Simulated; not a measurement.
Results of a calculation; reference values are marked as such.
Species: Zn I. Configuration: [Ar] 3d9 4s2 5s1 (not the ground configuration). Code: a radial shooting solver on a logarithmic mesh with Libxc functionals. Model: Dirac Kohn-Sham, revPBE, spin-unpolarised, spherical densities, finite nucleus; open shells fill j = l - 1/2 first; Fermi nuclear charge, rms radius 3.9283 fm.

Radial electron density D(r) = 4 pi r^2 rho(r):

| r (bohr) | D(r) (e/bohr) |
|---|---|
| 0.007656 | 9.371 |
| 0.01038 | 14.41 |
| 0.01406 | 20.93 |
| 0.01891 | 27.98 |
| 0.02562 | 34.16 |
| 0.03473 | 36.79 |
| 0.04707 | 34.61 |
| 0.06379 | 30.29 |
| 0.08645 | 30.12 |
| 0.1172 | 36.82 |
| 0.1588 | 42.10 |
| 0.2152 | 35.27 |
| 0.2916 | 22.47 |
| 0.3953 | 19.84 |
| 0.5357 | 24.27 |
| 0.726 | 20.80 |
| 0.9839 | 11.14 |
| 1.333 | 4.561 |
| 1.807 | 2.126 |
| 2.43 | 1.085 |
| 3.293 | 0.3857 |
| 4.463 | 0.1476 |
| 6.048 | 0.1769 |
| 8.197 | 0.1454 |
| 11.11 | 0.04356 |
| 15.06 | 0.005144 |
| 20.41 | 0.0001683 |

D(r) has 4 maxima, at r = 0.0350, 0.159, 0.567, 6.66 bohr, and minima at 0.0755, 0.359, 4.68 bohr, inside which lie 2.11, 10.89, 29.07 electrons.

The run behind this took 0.18 s of wall time on one thread of Arm Neoverse N1. The host was shared, so the time is rough.
